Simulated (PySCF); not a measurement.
Ligand exchange on a metal centre used in film growth or etching (Ti CH3-Br). Gas-phase values, no solvent. One relaxed conformer stands for each flexible species; it need not be the lowest.

Method: TPSSh-D3(BJ)/def2-TZVP // PBE-D3(BJ)/def2-SVP run with PySCF 2.14.0. 

| species | LUMO (eV) | charge on the central atom (Mulliken) (e) | coordination number |
|---|---|---|---|
| 1 of 4 CH3 replaced by Br ([Ti(CH3)3(Br)]) | -2.68 | 1.05 | 4 |
| 2 of 4 CH3 replaced by Br ([Ti(CH3)2(Br)2]) | ? | 0.97 | ? |
| 3 of 4 CH3 replaced by Br | -3.75 | 0.92 | 4 |
| 4 of 4 CH3 replaced by Br ([Ti(Br)4]) | -4.26 | 0.93 | ? |

Q: Fill in the missing entries.

A: 
- 2 of 4 CH3 replaced by Br ([Ti(CH3)2(Br)2]), LUMO (eV): -3.23
- 2 of 4 CH3 replaced by Br ([Ti(CH3)2(Br)2]), coordination number: 4
- 4 of 4 CH3 replaced by Br ([Ti(Br)4]), coordination number: 4
